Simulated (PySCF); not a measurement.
PBE against CAM-B3LYP for molecules with a metal or metalloid centre: HOMO–LUMO gap of the Kohn–Sham levels.

Values in eV, from PySCF. Where two bases are given, the first is that of PBE. CAM-B3LYP is a level with its own limits.

| system | basis | PBE | CAM-B3LYP | PBE − CAM-B3LYP |
|---|---|---|---|---|
| digermane singlet | def2-TZVP | 6.64 | 10.71 | -4.07 |
| Si(F)(SiH3)3 singlet | def2-TZVP | 4.71 | 9.02 | -4.31 |
| Ge(I)2 singlet | def2-TZVP | 2.33 | 6.02 | -3.69 |
| Al(Me)(OH)2 singlet | def2-TZVP | 6.22 | 10.75 | -4.53 |
| Ge(F)3(GeH3) singlet | def2-TZVP | 6.45 | 11.08 | -4.62 |
| Ga(OH)(OEt)2 singlet | def2-SVP | 4.69 | 9.61 | -4.93 |
| Ga(All)2(Cl) singlet | def2-SVP | 3.42 | 7.40 | -3.98 |
| Cl[SiH2]C[SiH2]Cl singlet | def2-TZVP | 6.33 | 10.91 | -4.58 |
| Si(H)2(Me)(NEtMe) singlet | def2-SVP | 5.41 | 9.94 | -4.54 |
| Ge(H)3(Vi) singlet | def2-TZVP | 5.46 | 10.08 | -4.63 |
| Si(OH)3(OMe) singlet | def2-TZVP | 6.31 | 11.13 | -4.82 |
| CB(C)SB(O)O singlet | def2-TZVP | 5.00 | 9.55 | -4.55 |
| Pb(OH)(SiH3) singlet | def2-TZVP | 2.06 | 5.68 | -3.61 |
| CB(C)[SiH](F)F singlet | def2-TZVP | 3.79 | 8.60 | -4.81 |
| B(H)2(iPr) singlet | def2-TZVP | 4.78 | 9.62 | -4.84 |
| Al(H)(Me)(SeH) singlet | def2-TZVP | 4.35 | 8.35 | -4.00 |
| Si(H)2(Me)(nPr) singlet | def2-SVP | 7.57 | 11.97 | -4.40 |
| Be(Br)(Me) singlet | def2-TZVP | 6.67 | 10.44 | -3.77 |
| Al(H)2(Cl)(NH3) singlet | def2-TZVP | 5.05 | 9.32 | -4.27 |
| C[SiH2]N[Si](C)(O)O singlet | def2-SVP | 5.97 | 10.58 | -4.62 |
| CO[Si](C)(OC)[Al]([OH])[OH] singlet | def2-SVP | 4.52 | 8.88 | -4.36 |
| Si(Et)(OH)(OEt)(NH2) singlet | def2-SVP | 5.97 | 10.60 | -4.64 |
| Be(H)(OH) singlet | def2-TZVP | 7.25 | 11.37 | -4.12 |
| C[SiH](C)C[Si](C)(O)O singlet | def2-SVP | 6.52 | 10.98 | -4.46 |

The mean difference from CAM-B3LYP is -4.38 eV (median -4.49) and the mean absolute one 4.38 eV (median 4.49); PBE lies above in 0 and below in 24 of 24 cases. It is closest for Pb(OH)(SiH3) singlet (-3.61), Ge(I)2 singlet (-3.69), Be(Br)(Me) singlet (-3.77) and furthest off for Ga(OH)(OEt)2 singlet (-4.93), B(H)2(iPr) singlet (-4.84), Si(OH)3(OMe) singlet (-4.82).
